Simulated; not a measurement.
Bh3+, configuration [Xe] 4f14 5d10 5f14 6s1.75 6p6 6d4 7p0.25 (fractional occupations, a model configuration). Calculated with a radial shooting solver on a logarithmic mesh with Libxc functionals: non-relativistic Kohn-Sham, r2SCAN, spin-polarised, spherical densities, point nucleus; open shells are filled with parallel spins first (spin-orbit coupling, left out, can overturn this in heavy ions); meta-GGA in the generalised Kohn-Sham scheme; relativity is left out, which matters for an element this heavy.

Normalised radial functions P(r) = r R(r), r in bohr:

```
   r/bohr * 6s down, o 6p down, + 6d down (the largest magnitude, 1.03, reaches the edge; | marks zero, & curves that meet)
0.0006444                             &*
0.0008874                             &*
 0.001212                             &*
  0.00167                             & *
 0.002299                             & *
 0.003166                             &  *
 0.004326                             +o *
 0.005957                             +o  *
 0.008203                             + o *
   0.0113                             + o*
  0.01556                             +*  o
  0.02125                           * |+   o
  0.02927                         *   | +  o
  0.04031                       *     |  +o
  0.05551                          *  o    +
  0.07583                        o    |  * +
   0.1044                      o      |  +    *
   0.1438                           +o|  *
   0.1981                     *+      |       o
   0.2727                    *   +    |       o
   0.3726                       o     |   + *
   0.5131               o             |          +   *
   0.7067                            &|    +
   0.9732     *            +          |                   o
    1.329  *     +                    |                          o
    1.831        +     *              |                 o
    2.521                +        *   |      o
    3.472                        +   *|o
    4.782                            +&
    6.533                             &
    8.996                             &
```

6s down: eigenvalue -88.208 eV, 5 radial nodes at r = 0.0178, 0.0654, 0.158, 0.334, 0.696 bohr, <r> = 1.29 bohr, 90 % of the charge inside 1.82 bohr. 6p down: eigenvalue -65.626 eV, 4 radial nodes at r = 0.0556, 0.151, 0.333, 0.720 bohr, <r> = 1.40 bohr, 90 % of the charge inside 2.00 bohr. 6d down (empty): eigenvalue -30.867 eV, 3 radial nodes at r = 0.130, 0.330, 0.785 bohr, <r> = 1.80 bohr, 90 % of the charge inside 2.66 bohr.

Timing: the run behind this needed 0.39 s of wall time on one thread (processor not recorded).
